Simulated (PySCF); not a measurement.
Isomers of C6H8S. Computed with PBE0-D3(BJ)/def2-SVP geometry optimisation, gas phase in PySCF 2.14.0. Energies are electronic, without zero-point or thermal terms, for one conformer each. No frequencies were run at this level. Point groups hold within 0.08 Å.

Question: Order them by energy at this level, lowest first, and give relative energies in kcal/mol.
A. 2,3-dimethylthiophene (`Cc1ccsc1C`)
B. `[CH3:1][CH2:2][c:3]1[cH:4][cH:5][cH:6][s:7]1` with C1–C2–C3–C4 107°

Answer: A (0.0), B (2.2).

Neighbours under 2.5 kcal/mol apart (Cc1ccsc1C and CCc1cccs1) can change places with a better method, another conformer or zero-point energy.

```
   SMILES      E (Eh)  E rel (kcal/mol)  dipole (D)  point group     A, B, C (MHz)
Cc1ccsc1C  -630.94434               0.0        0.95            –  3197, 2370, 1385
CCc1cccs1  -630.94088               2.2        0.63           C1  4451, 1717, 1354
```

Q: As an exercise, what shares would exp(−E/RT) give at 1000 K from these electronic energies alone (no entropy, no degeneracies)?

A: RT = 1.987 kcal/mol: Cc1ccsc1C 74.9 %, CCc1cccs1 25.1 %.

Of two timed runs behind this (PBE0-D3(BJ)/def2-SVP geometry optimisation; inputs of 15 atoms), the shorter needed 48 s of wall time and the longer 1.8 min, on one thread of Intel Xeon at 2.5 GHz (where recorded). Some hosts were shared with other jobs.
